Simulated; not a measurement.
Problem. Isoelectronic series with 57 electrons, each ion in its NIST ground configuration. Calculated with a radial shooting solver on a logarithmic mesh with Libxc functionals: scalar-relativistic Kohn-Sham, SCAN, spin-polarised, spherical densities, finite nucleus; open shells are filled with parallel spins first (spin-orbit coupling, left out, can overturn this in heavy ions); meta-GGA in the generalised Kohn-Sham scheme; Fermi nuclear charge, rms radius of each element as measured or else 0.836 A^(1/3) + 0.57 fm. Total energies (hartree) and mean radii <r> (bohr):

ion     configuration  E (hartree)  4d down   4d up
La       [Xe] 5d1 6s2   -8494.4667   0.7683  0.7684
Tl24+  [Kr] 4d10 4f11  -19996.5428   0.4226  0.4219
Ac32+  [Kr] 4d10 4f11  -25192.1771   0.3613  0.3608
Bk40+  [Kr] 4d10 4f11  -31175.1173   0.3153  0.3149

Estimate the row of Ta16+ ([Kr] 4d10 4f11).

Solution. E (hartree) -15513.1777; 4d down 0.5077; 4d up 0.5069.

Time and hardware: 5 timed runs behind this took 0.21 to 0.59 s of wall time each (median 0.22 s), on one thread (processor not recorded).
